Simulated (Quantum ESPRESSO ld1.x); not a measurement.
The californium ion Cf77+, 21 electrons, occupied as [Ar] 3d3. All-electron calculation, Dirac Kohn-Sham, PBE, spin-unpolarised, spherical densities, point nucleus; open shells are shared between the two j in proportion to 2j + 1. Program: ld1.x of Quantum ESPRESSO 7.5.

Spin-orbit splittings of the eigenvalues, e(l+1/2) - e(l-1/2), with zeta = 2 splitting/(2l+1) and mean radii in bohr:

| shell | occ. | splitting (eV) | zeta (eV) | <r> j=l-1/2 | <r> j=l+1/2 |
|---|---|---|---|---|---|
| 2p | 6 | 5337 | 3558 | 0.04074 | 0.05163 |
| 3p | 6 | 1394 | 929.5 | 0.1189 | 0.1360 |
| 3d | 3 | 286.6 | 114.6 | 0.1157 | 0.1207 |
| 4p | 0 | 532.1 | 354.7 | 0.2383 | 0.2615 |

Timing: the calculation behind this needed 1.3 s of wall time on one thread (processor not recorded).
